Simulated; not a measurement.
Consider the formal exchange of groups at the Si–O bond: `C=C[Si@@H](O)O[Si@@H](C)O` + `[SnH4]` → `C[SiH](O)[SnH3]` + `C=C[SiH](O)O`.

Calculated with an electronic-structure code (gas phase, PBE0-D4/def2-TZVP geometries, no zero-point term in ΔE). CBS: MP2 limit from def2 TZ/QZ plus the TZ coupled-cluster correction, frozen cores. Functionals use def2-TZVPP. Elements past krypton have def2 core potentials. For Sn outer-core shells are correlated without core-valence functions, which leaves a few kJ/mol of doubt a bond. One conformer a species, not always the lowest.

`C=C[Si@@H](O)O[Si@@H](C)O`:

```xyz
18

C     2.532   -0.604   -2.097
C     2.278   -0.492   -0.795
Si    1.183    0.821   -0.099
O     0.449    1.544   -1.394
O     0.066    0.165    0.890
Si   -1.418   -0.526    0.712
C    -2.358   -0.417    2.297
O    -2.266    0.281   -0.440
H     3.170   -1.388   -2.497
H     2.104    0.087   -2.816
H     2.728   -1.214   -0.115
H     1.917    1.842    0.689
H     0.236    2.474   -1.304
H    -1.198   -1.939    0.302
H    -2.482    0.625    2.600
H    -1.832   -0.949    3.094
H    -3.349   -0.863    2.185
H    -1.759    0.554   -1.210
```

`[SnH4]`:

Z-matrix (Å, degrees):
```
Sn
H 1 1.704
H 1 1.704 2 109.5
H 1 1.704 2 109.5 3 -120.0
H 1 1.704 2 109.5 3 120.0
```

`C[SiH](O)[SnH3]`:

```xyz
12

C     0.990    1.519    0.151
Si   -0.589    0.578   -0.177
O    -1.036    0.637   -1.770
Sn   -0.335   -1.864    0.608
H     1.843    1.069   -0.363
H     1.210    1.526    1.222
H     0.893    2.555   -0.186
H    -1.716    1.220    0.549
H    -0.498    0.159   -2.402
H    -1.818   -2.712    0.623
H     0.333   -1.967    2.181
H     0.722   -2.720   -0.436
```

`C=C[SiH](O)O`:

```xyz
11

C    -1.535    1.076    0.144
C    -0.205    1.063    0.187
Si    0.815   -0.388   -0.339
O    -0.277   -1.547   -0.751
O     1.846   -0.868    0.850
H    -2.116    1.936    0.466
H    -2.095    0.220   -0.219
H     0.308    1.950    0.557
H     1.725   -0.092   -1.471
H     0.064   -2.351   -1.146
H     1.470   -0.999    1.722
```

| species | ωB97M-V energy (Eh) |
| --- | --- |
| `C=C[Si@@H](O)O[Si@@H](C)O` | -925.20486 |
| `[SnH4]` | -216.59851 |
| `C[SiH](O)[SnH3]` | -621.90171 |
| `C=C[SiH](O)O` | -519.85438 |

Q: Work out ΔE.

A: ΔE = (-621.90171) + (-519.85438) − (-925.20486) − (-216.59851) = 0.04728 Eh = +124.1 kJ/mol. CCSD(T)/CBS gives +115.5 kJ/mol.

Largest T1 diagnostic among the species: 0.013.

In def2-TZVPP, CCSD(T) changes the Hartree–Fock value by −18.1 kJ/mol (the triples alone add −2.2 kJ/mol) and MP2 changes it by −19.8 kJ/mol. From PBE to PBE0 (25 % exact exchange), in def2-TZVPP and without D4, ΔE moves by +9.8 kJ/mol. The D4 term adds +6.1 kJ/mol with B3LYP and +3.7 kJ/mol with PBE0; it sums over pairs of atoms, weighted by their polarisabilities, and B3LYP, whose exchange is more repulsive, gets the larger term.

B3LYP here is the variant with VWN-RPA as its local correlation; programs differ in this.

Wall-clock times of runs on species here (5 to 18 atoms): PBE0-D4/def2-TZVPP single point (4 runs), 0.6 to 3.8 s each on 2 to 4 threads, plus one NVIDIA H100 GPU for one of the runs; B97M-V/def2-TZVPP single point (2 runs), 2.1 to 7.5 s each on 2 to 4 threads; wB97M-V/def2-TZVPP single point (4 runs), 3.3 to 15 s each on 2 to 4 threads, plus one NVIDIA H100 GPU for one of the runs; PBE0-D4/def2-TZVP relaxation (4 runs), 2.6 to 73 s each on 2 to 4 threads, plus one NVIDIA H100 GPU for one of the runs; PBE0-D4/def2-TZVP vibrational analysis (2 runs), 22 s to 2.1 min each on 2 to 4 threads; CCSD(T)/def2-TZVPP single point (4 runs), 4.3 s to 4.8 min each on 2 to 4 threads, plus one NVIDIA H100 GPU for one of the runs. They ran on various AMD EPYC and Arm Neoverse processors (where recorded). Some hosts and some GPUs were shared, and the program was a development build.
